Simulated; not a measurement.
Input (CCSD(T)/aug-cc-pVDZ):

Input:
```yaml
crystal:
  periodic: [false, false, false]
  atoms:
    - {symbol: F, position_ang: [-0.00000000, -0.00000000, -1.72816969]}
    - {symbol: F, position_ang: [0.00000000, 0.00000000, 0.00000000]}
    - {symbol: F, position_ang: [0.00000000, 0.00000000, 1.72816969]}
basis:
  gaussian:
    orbitals: aug-cc-pVDZ
total_charge: -1
magnetization: {spin_polarized: false}
correlation: {method: ccsd_t, electrons: outside_noble_gas}
output: {forces: true}
```

Output:

```
Functional definition: HF
integrals: 0.04 GiB planned
631 factors; integrals over basis functions are off by at most 8.0e-4 eV
mean field: 0.14 GiB planned
mean field evaluation 1: about -8110.0996 eV, gradient 3.4e1 eV
mean field evaluation 2: about -8110.1006 eV, gradient 3.4e1 eV
mean field evaluation 4: about -8112.0602 eV, gradient 5.7e0 eV
mean field evaluation 8: about -8112.1370 eV, gradient 2.3e-1 eV
mean field evaluation 16: about -8112.1162 eV, gradient 1.8e0 eV
mean field -8112.13725429 eV, -298.1155454910 hartree, gradient 2.3e-6 eV, S^2 0.000000; 0 other end points of the search recorded, 0 dependent functions left out; unrestricted orbitals would lower it
mean field evaluation 32: about -8113.7337 eV, gradient 2.3e-1 eV
unrestricted determinant -8113.73537586 eV, -298.1742753755 hartree, S^2 0.8834
3 core orbitals not correlated
reference -8112.13725429 eV, -298.1155454910 hartree; 11, 11 occupied and 55, 55 virtual orbitals, 631 factors
densities: 0.21 GiB planned
second order -19.60752299 eV of doubles, -0.00000000 eV of singles
coupled cluster: 0.17 GiB planned
cycle   1  -17.90392850 eV  change     1.7e0 eV  update   2.3e-1
cycle   2  -18.97269216 eV  change    -1.1e0 eV  update   1.4e-1
cycle   3  -19.27616115 eV  change   -3.0e-1 eV  update   3.9e-2
cycle   4  -19.27613883 eV  change    2.2e-5 eV  update   1.4e-2
cycle   5  -19.26308012 eV  change    1.3e-2 eV  update   4.9e-3
cycle   6  -19.27003734 eV  change   -7.0e-3 eV  update   1.8e-3
cycle   7  -19.26989894 eV  change    1.4e-4 eV  update   6.6e-4
cycle   8  -19.26986430 eV  change    3.5e-5 eV  update   1.6e-4
cycle   9  -19.26999545 eV  change   -1.3e-4 eV  update   4.8e-5
cycle  10  -19.27001708 eV  change   -2.2e-5 eV  update   2.0e-5
cycle  11  -19.26998936 eV  change    2.8e-5 eV  update   7.2e-6
cycle  12  -19.26999037 eV  change   -1.0e-6 eV  update   3.1e-6
coupled cluster: 0.17 GiB planned
perturbative correction -1.00404364 eV, -0.0368979233 hartree
the calculation of the forces begins
Total energy: -8132.41128831 eV, -298.8606024989 hartree
Atom 0 at    -0.000000    -0.000000    -1.728170 Å, force     0.000000    -0.000000    -0.464917 eV/Å
Atom 1 at     0.000000     0.000000     0.000000 Å, force     0.000000    -0.000000     0.000000 eV/Å
Atom 2 at     0.000000     0.000000     1.728170 Å, force    -0.000000     0.000000     0.464917 eV/Å
Dipole moment:    -0.000000    -0.000000    -0.000000 e Å
```

It need not be the lowest isomer of its formula.
